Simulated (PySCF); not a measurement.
Compound: C3H7BCl2O.
SMILES: `ClBOCCCCl`

Vertical excitations from PySCF (density fitting, frozen core in the response, grid level 2 and gas phase unless stated; continuum runs use non-equilibrium linear response for the excitations) on a GFN2-xTB geometry. Reference run:

```
                              settings    S1, eV (f)    S2, eV (f)    S3, eV (f)    S4, eV (f)    S5, eV (f)    S6, eV (f)  T1, eV (Tamm–Dancoff)  mean α (au)
PBE0/def2-SVPD, full TDDFT, 6 singlets  6.97 (0.005)  7.34 (0.005)  7.35 (0.001)  7.40 (0.001)  7.50 (0.006)  7.73 (0.017)                   6.47         82.5
```

Question: What do these settings give: (1) PBE0/ANO-RCC-VDZP, TDA, 12 singlets; (2) CAM-B3LYP/6-311+G(2d,p), IEF-PCM dichloromethane, fitting basis def2-universal-jkfit, full TDDFT, 12 singlets?

Answer: 
| settings | S1, eV (f) | S2, eV (f) | S3, eV (f) | S4, eV (f) | S5, eV (f) | S6, eV (f) | T1, eV (Tamm–Dancoff) | mean α (au) |
| --- | --- | --- | --- | --- | --- | --- | --- | --- |
| PBE0/ANO-RCC-VDZP, TDA, 12 singlets | 7.05 (0.006) | 7.33 (0.002) | 7.40 (0.001) | 7.42 (0.004) | 7.59 (0.005) | 7.80 (0.010) | 6.54 | 72.0 |
| CAM-B3LYP/6-311+G(2d,p), IEF-PCM dichloromethane, fitting basis def2-universal-jkfit, full TDDFT, 12 singlets | 7.13 (0.006) | 7.40 (0.003) | 7.45 (0.005) | 7.66 (0.003) | 7.90 (0.151) | 7.93 (0.140) | 6.68 | 97.7 |

(1) S1 moves by +0.08 eV; basis and response scheme change together, so the shift can't be laid on one. (2) S1 moves by +0.16 eV; functional, basis and environment change together, so the shift can't be laid on one. States are counted by energy in each run and needn't keep their character from row to row.

All basis functions are spherical, in the Pople sets too. ANO-RCC sets were contracted for a scalar-relativistic Hamiltonian, but ran non-relativistically here.

Question: Give the leading configurations of S1 (H = HOMO, L = LUMO) and the HOMO–LUMO gap of each run.

Answer: 
| settings | S1 configurations (weight) | S1 (eV) | orbital gap (eV) | S1 − gap (eV) |
| --- | --- | --- | --- | --- |
| PBE0/def2-SVPD, full TDDFT, 6 singlets | H−2→L 0.76, H→L 0.19 | 6.97 | 8.11 | -1.14 |
| PBE0/ANO-RCC-VDZP, TDA, 12 singlets | H−2→L 0.75, H→L 0.19 | 7.05 | 8.19 | -1.14 |
| CAM-B3LYP/6-311+G(2d,p), IEF-PCM dichloromethane, fitting basis def2-universal-jkfit, full TDDFT, 12 singlets | H−2→L 0.49, H−2→L+1 0.12, H→L 0.10 | 7.13 | 10.51 | -3.38 |

The structure is a single GFN2-xTB conformer; no vibrational corrections.

Conformer computed: `[Cl:1][BH:2][O:3][CH2:4][CH2:5][CH2:6][Cl:7]`: Cl1–B2–O3–C4 1°, B2–O3–C4–C5 128°, O3–C4–C5–C6 62°, C4–C5–C6–Cl7 -178°.

Run times: 3 timed runs behind this (inputs of 14 atoms) took 39 s to 2.5 min of wall time each, on one thread of Intel Xeon Platinum 8488C or Intel Xeon at 2.5 GHz. Among them: TDDFT PBE0/def2-SVPD, 39 s; TDDFT CAM-B3LYP/6-311+G(2d,p), 2.5 min. The times give a sense of scale, and aren't a controlled comparison. The hosts were shared with other jobs, which can slow a run.
